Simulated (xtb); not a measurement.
xtb input (GFN2-xTB):

```bash
xtb mol.xyz --gfn 2 --sp --chrg 0 --uhf 2
```
mol.xyz:
```
4

Nb     0.04696033    -0.06705976    -0.18420326
O     -1.37568317    -0.96807536     0.15609525
O     -0.43373198     1.54784782    -0.51969561
F      1.39443864    -0.20985882     1.16234849
```

Output:

```
           -------------------------------------------------
          |                Calculation Setup                |
           -------------------------------------------------

           -------------------------------------------------
          |                 G F N 2 - x T B                 |
           -------------------------------------------------

        Reference                      10.1021/acs.jctc.8b01176
      * Hamiltonian:
        H0-scaling (s, p, d)           1.850000    2.230000    2.230000
        zeta-weighting                 0.500000
      * Dispersion:
        s8                             2.700000
        a1                             0.520000
        a2                             5.000000
        s9                             5.000000
      * Repulsion:
        kExp                           1.500000    1.000000
        rExp                           1.000000
      * Coulomb:
        alpha                          2.000000
        third order                    shell-resolved
        anisotropic                    true
        a3                             3.000000
        a5                             4.000000
        cn-shift                       1.200000
        cn-exp                         4.000000
        max-rad                        5.000000

          ...................................................
          :                      SETUP                      :
          :.................................................:
          :  # basis functions                  22          :
          :  # atomic orbitals                  21          :
          :  # shells                            9          :
          :  # electrons                        24          :
          :  max. iterations                   250          :
          :  Hamiltonian                  GFN2-xTB          :
          :  restarted?                      false          :
          :  GBSA solvation                  false          :
          :  PC potential                    false          :
          :  electronic temp.          300.0000000     K    :
          :  accuracy                    1.0000000          :
          :  -> integral cutoff          0.2500000E+02      :
          :  -> integral neglect         0.1000000E-07      :
          :  -> SCF convergence          0.1000000E-05 Eh   :
          :  -> wf. convergence          0.1000000E-03 e    :
          :  Broyden damping             0.4000000          :
          :  net charge                          0          :
          :  unpaired electrons                  2          :
          ...................................................

 iter      E             dE          RMSdq      gap      omega  full diag
   1     19.0425598  0.190426E+02  0.568E+01    0.24       0.0  T
   2     -7.8991305 -0.269417E+02  0.414E+01    0.27       1.0  T
   3     -9.2186487 -0.131952E+01  0.326E+01    0.51       1.0  T
   4    -12.2784347 -0.305979E+01  0.171E+01    1.16       1.0  T
   5    -13.3772972 -0.109886E+01  0.127E+01    1.49       1.0  T
   6    -12.7319280  0.645369E+00  0.162E+01    1.54       1.0  T
   7     11.2336412  0.239656E+02  0.555E+01    0.01       1.0  T
   8      8.3798618 -0.285378E+01  0.508E+01    0.27       1.0  T
   9      4.3845933 -0.399527E+01  0.460E+01    0.38       1.0  T
  10    -13.4236580 -0.178083E+02  0.230E+01    1.89       1.0  T
  11    -14.0257380 -0.602080E+00  0.205E+01    1.87       1.0  T
  12    -10.9327719  0.309297E+01  0.247E+01    1.66       1.0  T
  13    -11.0016216 -0.688497E-01  0.247E+01    1.68       1.0  T
  14    -14.6402689 -0.363865E+01  0.883E+00    1.95       1.0  T
  15    -14.5549967  0.852722E-01  0.418E+00    1.96       1.0  T
  16    -14.5755873 -0.205906E-01  0.433E+00    1.95       1.0  T
  17    -14.5904365 -0.148492E-01  0.468E+00    1.95       1.0  T
  18    -14.5288875  0.615490E-01  0.482E+00    1.93       1.0  T
  19    -14.6127418 -0.838543E-01  0.525E+00    1.95       1.0  T
  20    -14.6137552 -0.101332E-02  0.517E+00    1.95       1.0  T
  21    -14.6203163 -0.656116E-02  0.537E+00    1.95       1.0  T
  22    -14.6202261  0.902427E-04  0.537E+00    1.95       1.0  T
  23    -14.6212774 -0.105133E-02  0.527E+00    1.95       1.0  T
  24    -14.6447412 -0.234637E-01  0.457E+00    1.98       1.0  T
  25    -14.6406701  0.407101E-02  0.439E+00    1.98       1.0  T
  26    -14.6249475  0.157227E-01  0.484E+00    1.97       1.0  T
  27    -14.5954493  0.294982E-01  0.437E+00    1.97       1.0  T
  28    -14.5853525  0.100969E-01  0.396E+00    1.97       1.0  T
  29    -14.5968297 -0.114772E-01  0.317E+00    2.00       1.0  T
  30    -14.6330216 -0.361919E-01  0.181E+00    2.05       1.0  T
  31    -14.6466186 -0.135970E-01  0.129E+00    2.08       1.0  T
  32    -14.6529852 -0.636655E-02  0.816E-01    2.08       1.0  T
  33    -14.6548450 -0.185982E-02  0.523E-01    2.08       1.0  T
  34    -14.6554553 -0.610257E-03  0.381E-01    2.08       1.0  T
  35    -14.6558900 -0.434779E-03  0.221E-01    2.08       1.0  T
  36    -14.6561553 -0.265218E-03  0.102E-01    2.09       1.0  T
  37    -14.6561937 -0.383965E-04  0.628E-02    2.09       1.0  T
  38    -14.6562189 -0.252455E-04  0.228E-02    2.09       2.2  T
  39    -14.6562181  0.784194E-06  0.107E-02    2.09       4.7  T
  40    -14.6562190 -0.904095E-06  0.308E-03    2.09      16.3  T
  41    -14.6562188  0.172105E-06  0.496E-03    2.09      10.1  T
  42    -14.6562191 -0.207485E-06  0.255E-03    2.09      19.6  T
  43    -14.6562191 -0.104824E-07  0.186E-03    2.09      26.8  T
  44    -14.6562191 -0.128455E-07  0.878E-04    2.09      56.9  T
  45    -14.6562191 -0.681304E-08  0.215E-04    2.09     233.1  T

   *** convergence criteria satisfied after 45 iterations ***

         #    Occupation            Energy/Eh            Energy/eV
      -------------------------------------------------------------
         1        2.0000           -0.8960018             -24.3815
       ...           ...                  ...                  ...
         7        2.0000           -0.5649268             -15.3724
         8        2.0000           -0.5560522             -15.1310
         9        2.0000           -0.5545765             -15.0908
        10        1.9999           -0.5463483             -14.8669
        11        1.9720           -0.5405823             -14.7100
        12        1.0281           -0.5338449             -14.5267
        13        1.0000           -0.4550866             -12.3835 (HOMO)
        14                         -0.3783417             -10.2952 (LUMO)
        15                         -0.3566434              -9.7048
        16                         -0.2784645              -7.5774
        17                         -0.2704459              -7.3592
        18                         -0.1898968              -5.1674
       ...                                ...                  ...
        21                          0.3258365               8.8665
      -------------------------------------------------------------
                  HL-Gap            0.0767448 Eh            2.0883 eV
             Fermi-level           -0.4769633 Eh          -12.9788 eV

 transition dipole moment (au) for excitation:          12          13
     X       Y       Z
  -0.1096  -0.2928   0.0786  total (au/Debye):    0.322   0.819
 dE (eV)             :    2.143
 oscillator strength :  0.77155E-02

 SCC (total)                   0 d,  0 h,  0 min,  0.016 sec
 SCC setup                      ...        0 min,  0.000 sec (  1.240%)
 Dispersion                     ...        0 min,  0.000 sec (  0.378%)
 classical contributions        ...        0 min,  0.000 sec (  0.193%)
 integral evaluation            ...        0 min,  0.004 sec ( 24.310%)
 iterations                     ...        0 min,  0.009 sec ( 58.259%)
 molecular gradient             ...        0 min,  0.001 sec (  7.373%)
 printout                       ...        0 min,  0.001 sec (  7.809%)

         :::::::::::::::::::::::::::::::::::::::::::::::::::::
         ::                     SUMMARY                     ::
         :::::::::::::::::::::::::::::::::::::::::::::::::::::
         :: total energy             -14.617119147133 Eh    ::
         :: gradient norm              0.044661378591 Eh/a0 ::
         :: HOMO-LUMO gap              2.088332794882 eV    ::
         ::.................................................::
         :: SCC energy               -14.656218937188 Eh    ::
         :: -> isotropic ES            0.037791056609 Eh    ::
         :: -> anisotropic ES          0.000368297695 Eh    ::
         :: -> anisotropic XC         -0.004885193010 Eh    ::
         :: -> dispersion             -0.001971628172 Eh    ::
         :: repulsion energy           0.039099790055 Eh    ::
         :: add. restraining           0.000000000000 Eh    ::
         :: total charge               0.000000000036 e     ::
         :::::::::::::::::::::::::::::::::::::::::::::::::::::

           -------------------------------------------------
          |                Property Printout                |
           -------------------------------------------------

    * Orbital Energies and Occupations

         #    Occupation            Energy/Eh            Energy/eV
      -------------------------------------------------------------
         1        2.0000           -0.8960018             -24.3815
         2        2.0000           -0.7954786             -21.6461
         3        2.0000           -0.7487736             -20.3752
         4        2.0000           -0.5908717             -16.0784
         5        2.0000           -0.5750998             -15.6493
         6        2.0000           -0.5699888             -15.5102
         7        2.0000           -0.5649268             -15.3724
         8        2.0000           -0.5560522             -15.1310
         9        2.0000           -0.5545765             -15.0908
        10        1.9999           -0.5463483             -14.8669
        11        1.9720           -0.5405823             -14.7100
        12        1.0281           -0.5338449             -14.5267
        13        1.0000           -0.4550866             -12.3835 (HOMO)
        14                         -0.3783417             -10.2952 (LUMO)
        15                         -0.3566434              -9.7048
        16                         -0.2784645              -7.5774
        17                         -0.2704459              -7.3592
        18                         -0.1898968              -5.1674
        19                          0.0399245               1.0864
        20                          0.2435775               6.6281
        21                          0.3258365               8.8665
      -------------------------------------------------------------
                  HL-Gap            0.0767448 Eh            2.0883 eV
             Fermi-level           -0.4769633 Eh          -12.9788 eV

     #   Z          covCN         q      C6AA      α(0)
     1  41 Nb       2.139     0.457   457.705    44.994
     2   8 O        0.734    -0.140    17.156     5.551
     3   8 O        0.734    -0.140    17.156     5.551
     4   9 F        0.670    -0.177    11.024     3.919

 Mol. C6AA /au·bohr⁶  :       1040.142242
 Mol. C8AA /au·bohr⁸  :      84631.897168
 Mol. α(0) /au        :         60.014472

Wiberg/Mayer (AO) data.
largest (>0.10) Wiberg bond orders for each atom

 ---------------------------------------------------------------------------
     #   Z sym  total        # sym  WBO       # sym  WBO       # sym  WBO
 ---------------------------------------------------------------------------
     1  41 Nb   5.252 --     3 O    2.032     2 O    2.032     4 F    1.188
     2   8 O    2.430 --     1 Nb   2.032     3 O    0.291     4 F    0.107
     3   8 O    2.430 --     1 Nb   2.032     2 O    0.291     4 F    0.107
Note: The following floating-point exceptions are signalling: IEEE_UNDERFLOW_FLAG IEEE_DENORMAL
normal termination of xtb
     4   9 F    1.402 --     1 Nb   1.188     3 O    0.107     2 O    0.107
 ---------------------------------------------------------------------------

Topologies differ in total number of bonds
Writing topology from bond orders to xtbtopo.mol

molecular dipole:
                 x           y           z       tot (Debye)
 q only:        0.052      -0.141      -0.453
   full:        1.094      -0.559      -0.554       3.426
molecular quadrupole (traceless):
                xx          xy          yy          xz          yz          zz
 q only:       -0.951      -0.225      -0.079      -1.570       0.979       1.030
  q+dip:       -0.675      -0.676      -0.231      -2.289       1.326       0.906
   full:        0.156      -1.002      -0.356      -2.079       1.108       0.199

           -------------------------------------------------
          | TOTAL ENERGY              -14.617119147133 Eh   |
          | GRADIENT NORM               0.044661378591 Eh/α |
          | HOMO-LUMO GAP               2.088332794882 eV   |
           -------------------------------------------------

------------------------------------------------------------------------
------------------------------------------------------------------------
 total:
 SCF:
```
